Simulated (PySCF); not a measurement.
PySCF was given this input:
```python
from pyscf import gto, scf, dft

mol = gto.M(
    atom='''
B    -0.773072    0.038104   -0.006109
N     0.602765   -0.029710    0.004763
H    -1.389463   -0.957864   -0.026227
H    -1.288779    1.089872    0.005064
H     1.203192    0.777969    0.021946
H     1.121057   -0.892529   -0.003580
''',
    basis='cc-pvdz',
    charge=0,
    spin=0,
    verbose=3,
)

mf = dft.RKS(mol)
mf.xc = 'pbe0'
mf.kernel()
mf.analyze()
```

Problem. Give the dipole moment at the level PySCF with PBE0/cc-pVDZ.

Solution. 2.16 D

Problem. What nuclear repulsion energy does PBE0/cc-pVDZ give?

Solution. 32.5355 Eh

Problem. Give the HOMO-LUMO gap at the level PBE0/cc-pVDZ.

Solution. 9.16 eV

Problem. Estimate the number of basis functions that PBE0/cc-pVDZ returns for this input.

Solution. 48

Problem. What HOMO energy does PBE0/cc-pVDZ give?

Solution. -8.50 eV
